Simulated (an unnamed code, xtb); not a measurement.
**Two structures of CHCaFSi**

Structure X: a singlet given by its coordinates. Structure Y: `F[Si]1=[CH][Ca]1`, a singlet. Both are isolated molecules in the gas phase, relaxed with B3LYP-D3(BJ)/6-311G**.

X (Å):

```yaml
atoms:
  - { symbol: C, position_ang: [1.2489, -0.1777, 0.4903] }
  - { symbol: Ca, position_ang: [-0.7640, -1.1580, -0.5830] }
  - { symbol: F, position_ang: [-2.6205, -1.4008, 0.0264] }
  - { symbol: Si, position_ang: [2.2089, -0.4574, -0.8312] }
  - { symbol: H, position_ang: [0.8916, 0.1234, 1.4685] }
```

Close contacts (Å): C1–Ca2 2.48, C1–Si4 1.66, Ca2–F3 1.97, Ca2–Si4 3.06, C1–H5 1.08.

Y (Å):

```xyz
5

C    -2.8343   -3.5375   -1.8274
Ca   -1.2763   -4.7830   -2.8008
F    -4.5952   -2.2981   -3.8816
Si   -3.3146   -3.2591   -3.4959
H    -3.3014   -3.1308   -0.9283
```

Task: Estimate E(Y) − E(X) at the level CCSD(T)/def2-TZVPP.

Result: Calculated at CCSD(T)/def2-TZVPP: E(Y) − E(X) = +26.2 kcal/mol, so structure X lies lower.

Level by level:

```json
{"level": "B3LYP-D3(BJ)/6-311G**", "geometry": "B3LYP-D3(BJ)/6-311G**", "E(Y) − E(X) (kcal/mol)": "+27.9", "departure from the last row (kcal/mol)": "+1.7", "job, with rough time for the two": "optimisation, 74 s"}
{"level": "HF/def2-TZVPP", "geometry": "B3LYP-D3(BJ)/6-311G**", "E(Y) − E(X) (kcal/mol)": "+28.3", "departure from the last row (kcal/mol)": "+2.0", "job, with rough time for the two": "part of the CCSD(T) run"}
{"level": "MP2/def2-TZVPP", "geometry": "B3LYP-D3(BJ)/6-311G**", "E(Y) − E(X) (kcal/mol)": "+28.0", "departure from the last row (kcal/mol)": "+1.8", "job, with rough time for the two": "part of the CCSD(T) run"}
{"level": "CCSD(T)/def2-TZVPP", "geometry": "B3LYP-D3(BJ)/6-311G**", "E(Y) − E(X) (kcal/mol)": "+26.2", "departure from the last row (kcal/mol)": "", "job, with rough time for the two": "single point, 71 s"}
```

None of the levels shown reverses the order. The largest departure from CCSD(T)/def2-TZVPP is that of HF/def2-TZVPP, 2.0 kcal/mol. Levels run at GFN2-xTB geometries aren't shown.

With harmonic frequencies from B3LYP-D3(BJ)/6-311G** (ideal gas, rigid rotor, one conformer each, 298.15 K, 1 atm): on the last row, ΔE + ΔZPE = +27.0 kcal/mol. A mode under 50 cm⁻¹ makes harmonic enthalpies and free energies unreliable, so none is given.

The T1 diagnostic of structure Y is large, so the coupled-cluster value is less sure. The correlated steps freeze 12 core orbitals; the last core shell of Ca is correlated, in a basis made for valence electrons. Run with the unnamed code; the last row on 2 threads of Arm Neoverse V1 on a shared host.
